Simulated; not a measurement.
Initial-state core-level shifts of the neptunium ion Np+ when its valence configuration changes from [Rn] 5f4 6d1 7s1. All-electron calculation, Dirac Kohn-Sham, LDA (Slater exchange, Perdew-Wang correlation), spin-unpolarised, spherical densities, finite nucleus; open shells fill j = l - 1/2 first; Fermi nuclear charge, rms radius 5.7436 fm. Program: a radial shooting solver on a logarithmic mesh with Libxc functionals. Shifts are changes of the shell-averaged eigenvalues in eV (positive: less bound); the change of the density at the nucleus, which sets a Mossbauer isomer shift, is in e/bohr^3, on a base of 6.725e+06.

valence               4s       5d       6s      6p  density at nucleus
5f3.5 6d1 7s1.5   -3.207   -2.978   -2.224  -1.813              +177.6
5f4.5 6d1 7s0.5   +2.920   +2.742   +2.090  +1.715              -155.7
5f4 6d2           +1.320   +1.349   +1.378  +1.279              -204.7
5f5 6d1           +5.504   +5.197   +4.000  +3.293              -290.1
5f2 6d1 7s1 7p2  -16.030  -14.763  -11.166  -9.304              +391.9
5f3 6d2 7s1       -5.030   -4.514   -2.943  -2.229              +123.9
5f3.5 6d2 7s0.5   -1.725   -1.479   -0.725  -0.432               -50.9
5f3.5 6d1.5 7s1   -2.448   -2.212   -1.460  -1.111               +59.9
5f3 6d1 7s2       -6.660   -6.148   -4.546  -3.698              +377.4

Time and hardware: 10 timed runs behind this took 0.17 to 0.18 s of wall time each (median 0.18 s), on one thread (processor not recorded).
